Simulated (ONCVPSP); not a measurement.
# PBEsol ONCV dataset for Sc (Z = 21), scalar-relativistic all-electron reference.

Input for ONCVPSP 4.0.1:

```
# ATOM AND REFERENCE CONFIGURATION
# atsym  z   nc   nv     iexc    psfile
  Sc 21.00    3    2  -116133      upf
#
#   n    l    f
    1    0    2.00
    2    0    2.00
    2    1    6.00
    3    0    2.00
    3    1    6.00
#
# PSEUDOPOTENTIAL AND OPTIMIZATION
# lmax
    2
#
#   l,   rc,      ep,       ncon, nbas, qcut
    0    1.70    0.00    5   10    6.40
    1    1.35    0.00    5    8    8.00
    2    1.70    0.38    5   10    6.40
#
# LOCAL POTENTIAL
# lloc, lpopt,  rc(5),   dvloc0
    4    5    1.20    0.00
#
# VANDERBILT-KLEINMAN-BYLANDER PROJECTORs
# l, nproj, debl
    0    3    0.80
    1    2    1.30
    2    1    3.20
#
# MODEL CORE CHARGE
# icmod, fcfact, rcfact
    0    0.00    0.00
#
# LOG DERIVATIVE ANALYSIS
# epsh1, epsh2, depsh
   -5.00    5.00    0.04
#
# OUTPUT GRID
# rlmax, drl
    6.00    0.01
#
# TEST CONFIGURATIONS
# ncnf
    4
# nvcnf
#   n    l    f
    4
    3    0    2.00
    3    1    6.00
    3    2    1.00
    4    0    2.00
#
    4
    3    0    2.00
    3    1    6.00
    3    2    1.00
    4    0    1.00
#
    3
    3    0    2.00
    3    1    6.00
    3    2    1.00
#
    4
    3    0    2.00
    3    1    6.00
    3    2    2.00
    4    0    1.00
#
```

Command:

```bash
oncvpsp.x < Sc.dat > Sc.out
```

Output (shortened: citation, most of the input echo, consistency checks and plot data are left out):

```
ONCVPSP  (Optimized Norm-Conservinng Vanderbilt PSeudopotential)
scalar-relativistic version 4.0.1

#   n    l    f        energy (Ha)
    1    0    2.00    -1.6258341E+02
    2    0    2.00    -1.8626154E+01
    2    1    6.00    -1.5474105E+01
    3    0    2.00    -3.1698586E+00
    3    1    6.00    -2.3707410E+00

Reference configufation results
  iterations    21
  all-electron total energy (Ha)   -7.61514827D+02

Begin loop to  construct optimized pseudo wave functions
and semi-local pseudopoentials for all angular momenta

WARNING wellstate: moderately localized bound state found for n= 4 l=  0
WARNING scattering state with energy  0.05000000
WARNING will be used for the first projector

   Wellstate for l =  0  n =  5
     eigenvalue =   0.0500
     asymptotic potential =   0.5500
     half-point radius =  2.9119

   Wellstate for l =  0  n =  6
     eigenvalue =   0.8500
     asymptotic potential =   1.3500
     half-point radius =  4.1154

Calculating optimized projector #   1

 for l=   0

    Fraction of norm inside rc  0.936861
    Optimizing pswf for qcut=   6.40 a_B^-1,  ecut=  20.50 Ha
    Residual kinetic energy error=  7.74D-05 Ha

    Energy error per electron        Cutoff
         Ha          eV             Ha
         0.01000     0.27211       11.02
         0.00100     0.02721       16.07
         0.00010     0.00272       20.22
         0.00001     0.00027       91.31

Calculating optimized projector #   2

 for l=   0

    Fraction of norm inside rc  0.047679
    Optimizing pswf for qcut=   6.40 a_B^-1,  ecut=  20.50 Ha
    Residual kinetic energy error=  6.54D-05 Ha

    Energy error per electron        Cutoff
         Ha          eV             Ha
         0.01000     0.27211        5.26
         0.00100     0.02721       14.95
         0.00010     0.00272       19.70
         0.00001     0.00027       50.00

Calculating optimized projector #   3

 for l=   0

    Fraction of norm inside rc  0.051283
    Optimizing pswf for qcut=   6.40 a_B^-1,  ecut=  20.50 Ha
    Residual kinetic energy error=  1.01D-04 Ha

    Energy error per electron        Cutoff
         Ha          eV             Ha
         0.01000     0.27211        5.94
         0.00100     0.02721       16.02
         0.00010     0.00272       20.51
         0.00001     0.00027       37.87

WARNING wellstate: negative energy specified for n= 4 l=  1
WARNING scattering state with energy  0.25000000
WARNING will be used for the first projector

   Wellstate for l =  1  n =  5
     eigenvalue =   0.2500
     asymptotic potential =   0.7500
     half-point radius =  3.2324

Calculating optimized projector #   1

 for l=   1

    Fraction of norm inside rc  0.728042
    Optimizing pswf for qcut=   7.99 a_B^-1,  ecut=  31.94 Ha
    Residual kinetic energy error=  1.89D-04 Ha

    Energy error per electron        Cutoff
         Ha          eV             Ha
         0.01000     0.27211       12.64
         0.00100     0.02721       17.23
         0.00010     0.00272       50.18
         0.00001     0.00027      101.98

Calculating optimized projector #   2

 for l=   1

    Fraction of norm inside rc  0.033691
    Optimizing pswf for qcut=   7.99 a_B^-1,  ecut=  31.94 Ha
    Residual kinetic energy error=  3.98D-05 Ha

    Energy error per electron        Cutoff
         Ha          eV             Ha
         0.01000     0.27211       10.40
         0.00100     0.02721       14.54
         0.00010     0.00272       26.11
         0.00001     0.00027       51.47

WARNING wellstate: localized bound state found for n= 3 l= 2
WARNING this state with energy -1.18543885
WARNING will be used for the first projector

Calculating optimized projector #   1

 for l=   2

    Fraction of norm inside rc  0.750868
    Optimizing pswf for qcut=   6.40 a_B^-1,  ecut=  20.50 Ha
    Residual kinetic energy error=  8.93D-03 Ha

    Energy error per electron        Cutoff
         Ha          eV             Ha
         0.01000     0.27211       20.29
         0.00100     0.02721      100.21
         0.00010     0.00272      129.46
         0.00001     0.00027      141.26

Construct Vanderbilt / Kleinmman-Bylander projectors

B matrix Hermiticity error, ll=   0
   1   2   -1.7974E-04
   1   3    2.1906E-04
   2   3    1.6510E-05

  Orthonormal projector coefficients  3.7388E+01  7.2824E+00  1.3737E+00

B matrix Hermiticity error, ll=   1
   1   2   -1.6078E-04

  Orthonormal projector coefficients  3.9045E+00  6.7722E-01

Pseudoatom total energy  -44.983696

Diagnostic tests using Vanderbilt-Kleinman-Bylander pseudopotentials
  1 or more projectors used as specified by nproj input data

   l    rcore       rmatch      e in        delta e   norm test  slope test

   0   1.7075628   1.7594081  -3.1698586   0.0000008   1.0001133   1.0001091
   0   1.7075628   1.7594081   0.0500000   0.0000285   1.0001843   1.0001843
   0   1.7075628   1.7594081   0.8500000   0.0000422   1.0002002   1.0002002

   1   1.3522451   1.3933022  -2.3707410  -0.0000108   1.0000906   1.0001161
   1   1.3522451   1.3933022   0.2500000   0.0000216   1.0002738   1.0002738

   2   1.7075628   1.7594081  -1.1854388  -0.0000021   0.9999986   1.0000105

 Testing for bound ghosts
   n   l    E NL Schr. Eq   E Basis Diag.   E Cutoff

   1   0       -3.169858       -3.169857    192.11

   2   1       -2.370752       -2.370507    165.47

   3   2       -1.185441       -1.184964    152.04

 Testing for highly-localized positive-energy ghosts
       l    <radius>/rc     E Basis Diag.   E Cutoff

       0        0.845685       17.405101    192.11  WARNING - GHOST(+)

Test configuration 0

   n   l     f        eae           eps        diff
   1   0  2.0000 -162.58341334
   2   0  2.0000  -18.62615412
   2   1  6.0000  -15.47410498
   3   0  2.0000   -3.16985855   -3.16985775    8.00D-07
   3   1  6.0000   -2.37074096   -2.37075173   -1.08D-05

    Total energies and differences
      AE_ref= -7.61514827D+02  AE_tst= -7.61514827D+02  dif=  0.00D+00
      PS_ref= -4.49836956D+01  PS_tst= -4.49836956D+01  dif= -3.55D-14
      PSP excitation error=  3.55D-14

Test configuration 1

psatom: WARNING lschvkbb convergence error n,l,iter=   3   2  51
ea(ii),et,emin,emax -1.623426E-01 -1.461083E-01 -1.461083E-01 -1.461083E-01
run_config: WARNING for fully non-local PS atom, stg. 2
 WARNING no output for configuration 2

Test configuration 2

   n   l     f        eae           eps        diff
   1   0  2.0000 -161.65015024
   2   0  2.0000  -17.66458665
   2   1  6.0000  -14.51500318
   3   0  2.0000   -2.27426369   -2.27557076   -1.31D-03
   3   1  6.0000   -1.49034561   -1.49211924   -1.77D-03
   3   2  1.0000   -0.36674120   -0.36967369   -2.93D-03
   4   0  1.0000   -0.35725116   -0.35688508    3.66D-04

    Total energies and differences
      AE_ref= -7.61514827D+02  AE_tst= -7.62891778D+02  dif= -1.38D+00
      PS_ref= -4.49836956D+01  PS_tst= -4.63631448D+01  dif= -1.38D+00
      PSP excitation error=  2.50D-03

Test configuration 3

   n   l     f        eae           eps        diff
   1   0  2.0000 -161.96445190
   2   0  2.0000  -17.97314694
   2   1  6.0000  -14.82404603
   3   0  2.0000   -2.58020028   -2.58265753   -2.46D-03
   3   1  6.0000   -1.79505526   -1.79766372   -2.61D-03
   3   2  1.0000   -0.65592361   -0.65976526   -3.84D-03

    Total energies and differences
      AE_ref= -7.61514827D+02  AE_tst= -7.62426852D+02  dif= -9.12D-01
      PS_ref= -4.49836956D+01  PS_tst= -4.58985888D+01  dif= -9.15D-01
      PSP excitation error=  2.87D-03

Test configuration 4

psatom: WARNING lschvkbb convergence error n,l,iter=   3   2  46
ea(ii),et,emin,emax -1.581990E-01 -1.423791E-01 -1.423791E-01 -1.423791E-01
run_config: WARNING for fully non-local PS atom, stg. 2
 WARNING no output for configuration 5
```

The run took about 2.9 s on one core of a shared server CPU.
